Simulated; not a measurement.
Reactions of CH8OSiSn (`[SiH3]O[CH2][SnH3]`).

Isolated molecules relaxed with PBE0-D4/def2-TZVP; ΔE leaves out vibrations. CBS: MP2 limit from def2 TZ/QZ plus the TZ coupled-cluster correction, frozen cores. This one scheme is used for every species. Elements past krypton have def2 core potentials. For Ga, Se, Sn outer-core shells are correlated without core-valence functions, which leaves a few kJ/mol of doubt a bond. Scalar relativity is left out up to krypton. One conformer a species, not always the lowest.

(1) Order these by ΔE at CCSD(T)/CBS, lowest first. (An estimate is asked.)
A. `[SiH3]O[CH2][SnH3]` + H₂Se → `[SeH][SnH3]` + `CO[SiH3]`
B. `[SiH3]O[CH2][SnH3]` → `[CH3][SnH2][SiH2]O`
C. `[SiH3]O[CH2][SnH3]` + `O=CO` → `O=C[O][SnH3]` + `CO[SiH3]`
D. `[SiH3]O[CH2][SnH3]` + `[OH][Ga]([OH])[Cl]` → `[OH][Ga]([Cl])[O][SiH3]` + `O[CH2][SnH3]`
E. `[SiH3]O[CH2][SnH3]` + `C=CNC` → `C=CN(C)[SiH3]` + `O[CH2][SnH3]`
F. `[SiH3]O[CH2][SnH3]` + `[BH2][AlH][OH]` → `[BH2][AlH][O][SiH3]` + `O[CH2][SnH3]`
G. `[SiH3]O[CH2][SnH3]` → `O[CH2][SnH3]` + `[SiH2]`
H. `[SiH3]O[CH2][SnH3]` + HCl → `Cl[CH2][SnH3]` + silanol

Largest T1 diagnostic: 0.017, for `O=C[O][SnH3]`.

Results:

(1) B (-32.6 kcal/mol), A (-27.0 kcal/mol), C (-19.7 kcal/mol), H (-9.1 kcal/mol), F (-4.6 kcal/mol), D (-2.5 kcal/mol), E (+7.5 kcal/mol), G (+77.3 kcal/mol).

Wall-clock times of runs on species here (2 to 14 atoms): PBE0-D4/def2-TZVP relaxation (18 runs), 0.65 to 53 s each on 2 to 4 threads, plus one NVIDIA H100 GPU for one of the runs; PBE0-D4/def2-TZVP vibrational analysis (16 runs), 0.9 s to 3.8 min each on 2 to 4 threads. They ran on various AMD EPYC, Arm Neoverse and Intel Xeon processors (where recorded). Some hosts and some GPUs were shared, and the program was a development build.
